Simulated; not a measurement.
All-electron atom: Bh II in [Rn] 5f14 6d4 7s1 7p1 (not the ground configuration). Calculated with a radial shooting solver on a logarithmic mesh with Libxc functionals: Dirac Kohn-Sham, LDA (Slater exchange, Perdew-Wang correlation), spin-unpolarised, spherical densities, finite nucleus; open shells fill j = l - 1/2 first; Fermi nuclear charge, rms radius 5.97 fm (estimated from 0.836 A^(1/3) + 0.57 fm).

Normalised radial functions P(r) = r R(r) (large component), r in bohr:

r	6p1/2	5f5/2	7s1/2
0.0005507	0.0194	0.0000	0.0314
0.0008972	0.0284	0.0000	0.0409
0.001462	0.0417	0.0000	0.0510
0.002381	0.0621	0.0000	0.0598
0.003879	0.0933	0.0000	0.0620
0.006268	0.1383	0.0001	0.0493
0.01021	0.1948	0.0005	0.0118
0.01663	0.2326	0.0028	-0.0486
0.0271	0.1714	0.0136	-0.0894
0.04415	-0.0706	0.0582	-0.0287
0.07134	-0.3124	0.1981	0.1074
0.1162	-0.0329	0.4895	0.0450
0.1893	0.4349	0.6732	-0.1688
0.3084	-0.2491	0.1043	0.1013
0.5024	-0.4352	-0.9623	0.1264
0.812	0.8677	-1.1430	-0.3530
1.323	0.9347	-0.5416	0.0937
2.155	0.2356	-0.1168	0.7014
3.51	0.0139	-0.0094	0.4797
5.719	0.0001	-0.0002	0.0938
9.242	0.0000	0.0000	0.0037

6p1/2: eigenvalue -75.655 eV, 4 radial nodes at r = 0.0394, 0.119, 0.274, 0.596 bohr, <r> = 1.15 bohr, 90 % of the charge inside 1.64 bohr. 5f5/2: eigenvalue -47.684 eV, 1 radial node at r = 0.324 bohr, <r> = 0.822 bohr, 90 % of the charge inside 1.26 bohr. 7s1/2: eigenvalue -15.580 eV, 6 radial nodes at r = 0.0114, 0.0489, 0.127, 0.274, 0.563, 1.25 bohr, <r> = 2.69 bohr, 90 % of the charge inside 3.88 bohr.

The run behind this took 0.28 s of wall time on one thread (processor not recorded).
